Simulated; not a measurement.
Lr2+, configuration [Rn] 5f14 6d0.5 7s0.5 (fractional occupations, a model configuration). Method: Dirac Kohn-Sham, PBE, spin-unpolarised, spherical densities, finite nucleus; open shells fill j = l - 1/2 first; Fermi nuclear charge, rms radius 5.95 fm (estimated from 0.836 A^(1/3) + 0.57 fm); computed with a radial shooting solver on a logarithmic mesh with Libxc functionals.

Spin-orbit splittings of the eigenvalues, e(l+1/2) - e(l-1/2), with zeta = 2 splitting/(2l+1) and mean radii in bohr:

shell	occ.	splitting (eV)	zeta (eV)	<r> j=l-1/2	<r> j=l+1/2
2p	6	6830	4553	0.03733	0.04918
3p	6	1619	1080	0.1149	0.1361
3d	10	303.5	121.4	0.1165	0.1225
4p	6	445.4	296.9	0.2620	0.3018
4d	10	77.61	31.04	0.2947	0.3059
4f	14	21.93	6.267	0.2873	0.2926
5p	6	118.3	78.84	0.5500	0.6330
5d	10	17.31	6.923	0.6868	0.7147
5f	14	2.657	0.7592	0.9738	1.008
6p	6	18.48	12.32	1.301	1.577
6d	0.5	1.024	0.4097	2.377	2.523

Timing: the calculation behind this took 0.22 s of wall time on one thread (processor not recorded).
